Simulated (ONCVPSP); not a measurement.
**Varying the ONCV potential for Cm**

Base potential:

- Element: curium
- Generator: ONCVPSP 4.0.1
- Type: optimised norm-conserving Vanderbilt (ONCV)
- Functional: PBE
- Relativity: scalar-relativistic
- Frozen core: [Xe] 4f14 5d10
- Valence charge: 18
- Reference configuration: 5f7 6s2 6p6 6d1 7s2
- Partial waves: 6s+7s: rc 2.30 bohr, ncon 4, nbas 7, qcut 6.2 1/bohr, 2 projectors; 6p: rc 2.55 bohr, ncon 4, nbas 7, qcut 6.7 1/bohr, 1 projector; 6d: rc 2.65 bohr, ncon 5, nbas 8, qcut 4.2 1/bohr, 1 projector; 5f: rc 1.50 bohr, ncon 4, nbas 8, qcut 12.7 1/bohr, 3 projectors, debl 0.7 Ha
- Local potential: polynomial inside 1.35 bohr (lpopt 4, dvloc0 -1 Ha)
- Core correction: Teter function, fcfact 2.25, rcfact 1.35

All-electron outer shells of the reference configuration (PBE, scalar-relativistic, ld1.x):

```csv
shell,level (eV),outermost node (bohr),outermost maximum (bohr)
5d,-121.04,0.40,0.73
6s,-56.05,0.72,1.23
6p,-25.95,0.82,1.49
5f,-6.80,0.40,0.91
7s,-4.53,1.60,3.23
6d,-2.01,0.98,2.25
```

Cutoffs, loose and tight: the cutoffs (Ha) at which the residual kinetic energy of the hardest occupied pseudo-wave falls to 1 and 0.1 mHa per electron. They do not see the model core or the augmentation charge, which bear on the density cutoff. Test errors are all-electron minus pseudo excitation energies from the reference, over the configurations 5f7 6s2 6p6 6d1 7s1; 5f7 6s2 6p6 6d1 7s0; 5f7 6s2 6p6 6d0 7s0; 5f6 6s2 6p6 6d2 7s1. A dash means not determined; rows that change the core or the reference have their own tests. The largest error is taken over the tests solved by every variant that gives reliable tests at all: 5f6 6s2 6p6 6d2 7s1; 5f7 6s2 6p6 6d1 7s0; 5f7 6s2 6p6 6d1 7s1.

A true bound ghost makes a file unfit for plane-wave use even where its test errors are small: the radial tests pick states by their node count and pass the ghost by.

```csv
change,outcome,"cutoff, loose","cutoff, tight",bound ghosts,GHOST(+) flags above zero,largest test error (meV)
base,generated,57 Ha,64 Ha,none,s,+90
"core correction Teter function, fcfact 2.25, rcfact 1.28",generated,57 Ha,64 Ha,none,s,+92
"local potential polynomial inside 1.15 bohr (lpopt 5, dvloc0 0 Ha)",generated,57 Ha,64 Ha,"s, p, f",d,+254
core correction none,generated,57 Ha,64 Ha,none,s,+102
s: qcut 6.4; p: qcut 7; d: qcut 4.4; f: qcut 13.2,generated,59 Ha,67 Ha,none,s,+69
```

Q: What comes out with this change to the base: p: rc 3.34?

A: outcome: generated; cutoff, loose: 57 Ha; cutoff, tight: 64 Ha; bound ghosts: none; GHOST(+) flags above zero: s; largest test error (meV): +163.

Run times: 6 timed runs behind this took 5.8 to 6.1 s of wall time each (median 5.9 s), on one thread (processor not recorded).
